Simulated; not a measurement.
Spin states of ReN, started linear. Each multiplicity (1, 3, 5, 7) was relaxed separately from this start (or a copy with other small noise):

```xyz
2

Re     0.0110    -0.0114    -1.0905
N     -0.0110     0.0114     1.0905
```

Charge 0. Energies are electronic, without zero-point terms. Only these multiplicities were tried. The multiplicity alone is fixed; the spatial state is the one that the search reached.

Results with r2SCANh/def2-TZVP with def2 ECPs (unrestricted):

```tsv
state	ΔE (kcal/mol)	<S²>	point group	bonding	Hessian
broken-symmetry M_S = 0 state	4.0	1.00	C∞v	same bonds	minimum
triplet	0.0	2.14	C∞v	same bonds	minimum
quintet	14.8	6.11	C∞v	same bonds	minimum
septet	65.7	12.03	C∞v	same bonds	minimum
```

- broken-symmetry M_S = 0 state: Distances (Å): Re1–N2 1.622.
- triplet: Bond lengths (Å): Re1–N2 1.631.
- quintet: Bond lengths (Å): Re1–N2 1.676.
- septet: Distances (Å): Re1–N2 1.888.

Spin–orbit coupling is left out, which matters for heavy atoms.
broken-symmetry M_S = 0 state: With <S²> = 1.00, this M_S = 0 solution mixes singlet and triplet and is not a pure singlet.
triplet: <S²> is 2.14 against 2.00 for a pure state.
quintet: <S²> is 6.11 against 6.00 for a pure state.
